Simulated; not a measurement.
Program: an electronic-structure code. Geometries: PBE0-D4/def2-TZVP. ΔE: electronic, gas phase. CBS: MP2 limit from def2 TZ/QZ plus the TZ coupled-cluster correction, frozen cores. For Ge outer-core shells are correlated without core-valence functions, which leaves a few kJ/mol of doubt a bond. Scalar relativity is left out up to krypton. Each species was taken in one conformer, which may not be the lowest.

Consider the ligand exchange at a Ge–S bond: `O[SiH2][S][GeH3]` + `OC#C[SiH3]` → `[SiH3]C#C[O][GeH3]` + `O[SiH2]S`.

`O[SiH2][S][GeH3]`:

Z-matrix (Å, degrees):
```
Si
S 1 2.132
O 1 1.641 2 113.3
H 1 1.477 2 108.3 3 -116.5
H 1 1.489 2 107.5 3 123.0
Ge 2 2.227 1 98.1 3 -95.4
H 3 0.958 1 117.8 2 50.3
H 6 1.539 2 109.6 1 48.8
H 6 1.533 2 105.9 1 167.9
H 6 1.535 2 110.1 1 -72.0
```

`OC#C[SiH3]`:

```xyz
8

O    -2.601   -0.956   -0.187
C    -1.388   -0.511   -0.093
C    -0.261   -0.102    0.065
Si    1.425    0.512    0.288
H    -2.875   -1.003   -1.111
H     2.279   -0.531    0.909
H     1.995    0.877   -1.034
H     1.426    1.713    1.162
```

`[SiH3]C#C[O][GeH3]`:

Cartesian coordinates in Å:
```
Si -1.824 1.275 1.550
C -0.511 0.232 0.890
C 0.376 -0.477 0.464
O 1.314 -1.231 0.029
Ge 1.738 -1.142 -1.750
H -2.039 2.450 0.663
H -1.466 1.767 2.906
H -3.101 0.521 1.644
H 2.175 0.300 -2.017
H 2.868 -2.163 -1.864
H 0.470 -1.532 -2.514
```

`O[SiH2]S`:

Z-matrix (Å, degrees):
```
Si
S 1 2.133
O 1 1.642 2 113.5
H 1 1.478 2 111.7 3 117.8
H 1 1.484 2 102.9 3 -122.0
H 2 1.344 1 94.6 3 -65.2
H 3 0.959 1 117.2 2 -51.2
```

```
             species  CCSD(T)/CBS(def2) energy (Eh)
  `O[SiH2][S][GeH3]`                    -2841.83790
        `OC#C[SiH3]`                     -442.68068
`[SiH3]C#C[O][GeH3]`                    -2520.00866
          `O[SiH2]S`                     -764.50758
```

**Question.** Work out ΔE.

**Answer.** ΔE = (-2520.00866) + (-764.50758) − (-2841.83790) − (-442.68068) = 0.00234 Eh = +0.06 eV.

Largest T1 diagnostic among the species: 0.013.

The D4 term adds +0.04 eV with B3LYP and +0.02 eV with PBE0; it sums over pairs of atoms, weighted by their polarisabilities, and B3LYP, whose exchange is more repulsive, gets the larger term. In def2-TZVPP, CCSD(T) changes the Hartree–Fock value by +0.10 eV (the triples alone add +0.01 eV) and MP2 changes it by +0.11 eV.

B3LYP here is the variant with VWN-RPA as its local correlation; programs differ in this.

Wall-clock times of runs on species here (7 to 11 atoms): PBE0-D4/def2-TZVPP single point (4 runs), 1.2 to 4.7 s each; PBE0-D4/def2-TZVP relaxation (4 runs), 19 to 34 s each; CCSD(T)/def2-TZVPP single point (4 runs), 41 s to 4.9 min each; PBE0-D4/def2-TZVP vibrational analysis (2 runs), 81 s to 1.9 min each. They ran on 2 to 4 threads of various AMD EPYC and Arm Neoverse processors (where recorded). Some hosts were shared, and the program was a development build.
